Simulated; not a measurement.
Reaction (redistribution): `C[SiH2]P` + `[SiH3]C[AsH2]` → `C[SiH2]C[AsH2]` + `[SiH3]P`

Gas-phase electronic energies from the program, PBE0-D4/def2-TZVP geometries. CCSD(T)/CBS is the MP2 limit (def2-TZVPP, def2-QZVPP) plus CCSD(T) − MP2 in def2-TZVPP, frozen cores. This one scheme is used for every species. For As outer-core shells are correlated without core-valence functions, which leaves a few kJ/mol of doubt a bond. Scalar relativity is left out up to krypton. One conformer a species, not always the lowest.

```
             level  ΔE (kJ/mol)
CCSD(T)/def2-TZVPP          1.4
     MP2/CBS(def2)          2.5
```

Problem. What does CCSD(T)/CBS give? (An estimate is asked.)

Solution. Computed: +2.1 kJ/mol. The listed levels differ from it by -0.7, 0.4 kJ/mol.

Largest T1 diagnostic among the species: 0.013.

CCSD(T)/CBS has its own doubt, a few kJ/mol and more with outer-core shells, so smaller differences from it don't rank the levels.

Wall-clock times of runs on species here: PBE0-D4/def2-TZVP vibrational analysis (3 runs), 87 s to 3.5 min each. They ran on 2 threads of Arm Neoverse V1 (where recorded). Some shared hosts; development build.
